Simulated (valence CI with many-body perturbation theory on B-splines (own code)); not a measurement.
## Cf¹⁶⁺ in brief

Computed by configuration interaction combined with many-body perturbation theory (CI+MBPT): four valence electrons over a frozen Dirac-Fock core [Xe] 4f14 5d10, radial functions for each j: 7 s, 7 p, 7 d, 7 f, 4 g, 2 h, with the one-electron correlation potential Σ1, the two-electron term Σ2, the three-electron term Σ3, Breit, model QED; selected CI, second order for the rest, scaled by the run's own slope (own B-spline code, finite nucleus).

No measured levels were compared; by estimate terms of the open shell hold to a few per cent of their energy, and close levels can change places; configurations with another count of f electrons can be misplaced by thousands of cm⁻¹. Among the levels kept, up to 270 cm⁻¹ of a level comes from second order outside the variational space, and about a tenth of that is noise between levels of different J, which matters for small intervals.

Levels are named by their leading jj configuration (3d3/2^4 stands for four electrons in 3d with j = 3/2), which in mixed levels can hold well under half, so a name can repeat and another be missing.

Rates and lifetimes use the calculated energies. Strong lines usually hold to 10 to 20 %, long lifetimes can be off by a factor of two.

Q: What is the ground level?

A: (5f5/2 6s^2 6p1/2) J=3, composition 71 % 5f6s²6p ³G + 20 % 5f6s²6p ¹F + 7 % 5f6s²6p ³F, g = 0.828.

Q: Where does the other parity begin?

A: At (5f5/2^2 6s 6p1/2) J=4, 210570 cm⁻¹.

Q: How well does LS coupling describe the low levels?

A: Among the lowest 20 levels the leading LS term, summed over configurations, holds 68 % on average. For single configurations the figures are 64 % in LS and 81 % in jj coupling. Terms mix most in the J = 4 level at 22670 cm⁻¹, where the leading one holds 33 %.

Q: Among levels below 470110 cm⁻¹, which E1 lines absorb most strongly from the ground level?

A: to (5f5/2 6s 6p1/2 6p3/2) J=4 at 21.50 nm, f = 0.210; to (5f5/2 6s 6p1/2 6p3/2) J=3 at 21.38 nm, f = 0.169; to (5f7/2 6s 6p1/2 6p3/2) J=3 at 22.12 nm, f = 0.0941.

Q: What is the ionisation energy?

A: 301.1 eV; NIST lists 310 ± 15 eV (theoretical).

Q: Name the longest-lived excited levels whose lifetime is computed, and their main decay.

A: (5f5/2 6s^2 6p1/2) J=2 at 4846 cm⁻¹ lives 11.2 s, mostly by M1 to (5f5/2 6s^2 6p1/2) J=3; (5f5/2^2 6s^2) J=4 at 7333 cm⁻¹ lives 6.03 s, mostly by M1 to (5f5/2 6s^2 6p1/2) J=3; (5f5/2^2 6s^2) J=0 at 47707 cm⁻¹ lives 372 ms, mostly by E2 to (5f5/2 6s^2 6p1/2) J=2. The lifetime of (6s^2 6p1/2^2) J=0 is too uncertain to give, and may be longer.

The calculation behind this took 5.9 min of wall time on one thread of Intel Xeon at 2.3 GHz. The host was shared, so the time is rough.
